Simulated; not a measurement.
Species: the darmstadtium ion Ds12+. Configuration: [Xe] 4f14 5d9 5f14 6s2 6p5 (not the ground configuration).

All-electron calculation, scalar-relativistic Kohn-Sham, r2SCAN, spin-polarised, spherical densities, finite nucleus; open shells are filled with parallel spins first (spin-orbit coupling, left out, can overturn this in heavy ions); meta-GGA in the generalised Kohn-Sham scheme; Fermi nuclear charge, rms radius 6.05 fm (estimated from 0.836 A^(1/3) + 0.57 fm). Program: a radial shooting solver on a logarithmic mesh with Libxc functionals.

Energy parts (hartree):
| part | energy |
|---|---|
| total | -44633.1434 |
| kinetic | 58173.2322 |
| electron-nucleus | -117411.5451 |
| Hartree | 15255.7647 |
| exchange-correlation | -650.5952 |

Orbitals (lengths in bohr, moments of r in powers of bohr; <r^-3> diverges for s and p1/2):
orbital  occ.  eigenvalue (hartree)      <r^2>  <r^-3>
1s up       1             -6736.657  0.0001500       -
1s down     1             -6736.651  0.0001500       -
2s up       1             -1366.771   0.002184       -
2s down     1             -1366.752   0.002184       -
2p up       3             -1042.086   0.002232  106500
2p down     3             -1042.065   0.002232  106500
3s up       1             -370.5291    0.01417       -
3s down     1             -370.5220    0.01417       -
3p up       3             -283.4656    0.01679   27850
3p down     3             -283.4579    0.01678   27850
3d up       5             -228.3698    0.01432    2505
3d down     5             -228.3547    0.01432    2504
4s up       1             -110.2900    0.06337       -
4s down     1             -110.2717    0.06338       -
4p up       3             -82.03364    0.07929    8035
4p down     3             -82.02162    0.07929    8031
4d up       5             -60.95863    0.08560   680.5
4d down     5             -60.94297    0.08558   680.3
4f up       7             -41.12053    0.07792   159.1
4f down     7             -41.10270    0.07789   159.1
5s up       1             -33.46477     0.2474       -
5s down     1             -33.40070     0.2472       -
5p up       3             -24.14932     0.3274    2246
5p down     3             -24.07932     0.3274    2246
5d up       5             -16.48527     0.4184   169.3
5d down     4             -16.41758     0.4184   169.2
5f up       7              -9.35805     0.5949   29.46
5f down     7              -9.29494     0.5950   29.45
6s up       1             -11.44944     0.9780       -
6s down     1             -11.37777     0.9759       -
6p up       3              -8.69954      1.370   539.2
6p down     2              -8.62480      1.374   539.0

The highest occupied level is 6p down at -234.69 eV. Summed over all electrons, <r^2> = 26.20 bohr^2, which gives a Langevin (diamagnetic) susceptibility term of -20.8 x 10^-6 cm^3/mol. The density falls to 0.001 e/bohr^3 at r = 2.30 bohr. Spin moment in Bohr magnetons: 2. The spin density at the nucleus is -104.99 e/bohr^3 (1s -18.85, 2s -32.29, 3s 37.14, 4s 68.80, 5s -92.49, 6s -67.30).

Timing: the calculation behind this needed 0.41 s of wall time on one thread (processor not recorded).
